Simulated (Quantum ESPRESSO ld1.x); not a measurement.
Values are calculated unless marked as measured or tabulated.
Q: The aim is the protactinium ion Pa2+ in [Rn] 5f2 6d1. This ld1.x (Quantum ESPRESSO 7.5) run was made with `OMP_NUM_THREADS=1 ld1.x < ld1.in > ld1.out`. Can the result be used? Name any fault.

```
 &input
    zed=91.0,
    iswitch=1,
    rel=2,
    dft='BLYP',
    config='[Rn] 5f2 6d1 8s1',
    lsmall=.true.,
    prefix='ld1',
    max_out_wfc=37,
    file_charge='ld1.rho',
 /
```

Output (excerpt):

```
     Program LD1 v.7.5 starts

 %%%%%%%%%%%%%%%%%%%%%%%%%%%%%%%%%%%%%%%%%%%%%%%%%%%%%%%%%%%%%%%%%%%%%%%%%%%%%%
     Error in routine el_config (18):
     wrong main quantum number
 %%%%%%%%%%%%%%%%%%%%%%%%%%%%%%%%%%%%%%%%%%%%%%%%%%%%%%%%%%%%%%%%%%%%%%%%%%%%%%

     stopping ...
```

A: No (refused). The line at issue: config='[Rn] 5f2 6d1 8s1'. The program stops in el_config with "wrong main quantum number": the config string takes n from 1 to 7 alone. The sound input gives -27302.66 hartree.
